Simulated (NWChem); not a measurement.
System: GaH₅O₃; SMILES of its parts O.[OH][GaH][OH]

The following NWChem deck was run.

```
start job
memory heap 200 mb stack 900 mb global 1100 mb
geometry units angstroms noautosym nocenter noautoz
  Ga     0.361946     0.000800    -0.277542
  H      0.834808     0.001824    -1.764602
  O      0.334736    -1.484420     0.766618
  H      0.813318    -2.249630     0.438244
  O      0.328576     1.485817     0.766714
  H      0.804049     2.253000     0.438427
  O     -1.732829    -0.003626     0.011282
  H     -1.694008     0.771393     0.602032
  H     -1.690657    -0.778513     0.601980
end
basis spherical
  * library pcsseg-1
end
dft
  xc kt2
  iterations 150
end
property
  shielding 6 1 2 3 4 7 8
  efieldgrad
end
task dft property
```

The geometry was optimised at PBE0/def2-SVP.

GIAO values for the isolated, static molecule; σ is the absolute isotropic shielding, δ = σ(reference) − σ with the isolated reference molecule computed at the same levels (1H: tetramethylsilane, 17O: water).

Atoms are numbered as in the input.

Question: Predict the main results of this run. (KT2/pcSseg-1, GIAO.) Quantities: σ Ga1 (ppm); δ H2 (ppm); δ O3 (ppm); δ H4 (ppm); δ O7 (ppm); δ H8 (ppm).

Answer: 
```yaml
"σ Ga1 (ppm)": 1484.4
"δ H2 (ppm)": 5.32
"δ O3 (ppm)": 60.6
"δ H4 (ppm)": 1.43
"δ O7 (ppm)": 76.9
"δ H8 (ppm)": 3.44
```
